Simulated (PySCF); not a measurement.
C7H8, charge +1, doublet, at a GFN2-xTB geometry (a state made from the parent by changing its charge; the spin is typed, not shown lowest). Base run: M062X/6-31G in PySCF.

Here is a job for PySCF.
```python
from pyscf import gto, scf, dft

mol = gto.Mole()
mol.atom = '''
    C     1.17486600   -0.47772752    0.64346424
    C     0.78808183    0.81384632    0.85974479
    C    -0.27270495    1.14091680   -0.16480281
    C    -1.32582170    0.24940099    0.45008430
    C    -0.93903754   -1.04217285    0.23380375
    C     0.36763190   -0.99733600   -0.52286403
    C     0.18725884    0.28323646   -1.35653456
    H     1.88225086   -1.06032231    1.20773834
    H     1.12040016    1.48369710    1.63374723
    H    -0.52038085    2.18306297   -0.32266910
    H    -2.18604264    0.60082512    0.99298053
    H    -1.42419194   -1.94319429    0.56697164
    H     0.70397232   -1.90537355   -1.00729843
    H    -0.57381316    0.18453533   -2.12817486
    H     1.11615896    0.63578433   -1.80066947
'''
mol.basis = '6-31g'
mol.charge = 1
mol.spin = 1
mol.verbose = 4
mol.build()

mf = dft.UKS(mol)
mf.xc = 'm062x'
mf.kernel()
```

The base run was repeated with changes; each row names its change, and settings that it needs were set with it.

```json
[
 {"change": "base", "ΔE vs base (mEh)": "0.000", "grid points": "177296", "electrons on the grid": "49.00007"},
 {"change": "grids.level = 2", "ΔE vs base (mEh)": "-0.058", "grid points": "121432", "electrons on the grid": "49.00007"},
 {"change": "grids.radi_method = gauss_chebyshev", "ΔE vs base (mEh)": "0.004", "grid points": "172144", "electrons on the grid": "49.00007"},
 {"change": "grids.radi_method = mura_knowles", "ΔE vs base (mEh)": "-0.006", "grid points": "168008", "electrons on the grid": "49.00007"},
 {"change": "grids.atom_grid = (150, 974)", "ΔE vs base (mEh)": "-0.025", "grid points": "1212184", "electrons on the grid": "49.00000"},
 {"change": "grids.level = 0", "ΔE vs base (mEh)": "-108.6", "grid points": "12568", "electrons on the grid": "49.03714"},
 {"change": "grids.level = 1", "ΔE vs base (mEh)": "0.522", "grid points": "56040", "electrons on the grid": "49.00043"},
 {"change": "grids.prune = off", "ΔE vs base (mEh)": "0.000", "grid points": "279352", "electrons on the grid": "49.00007"},
 {"change": "grids.radi_method = delley", "ΔE vs base (mEh)": "-0.010", "grid points": "189104", "electrons on the grid": "49.00007"},
 {"change": "grids.prune = dft.gen_grid.sg1_prune", "ΔE vs base (mEh)": "-0.180", "grid points": "78736", "electrons on the grid": "49.00037"},
 {"change": "grids.level = 4", "ΔE vs base (mEh)": "-0.028", "grid points": "325920", "electrons on the grid": "49.00000"}
]
```

Open shells are given as the SCF converged; they aren't shown to be the lowest states, and a large step between rows can be another state.
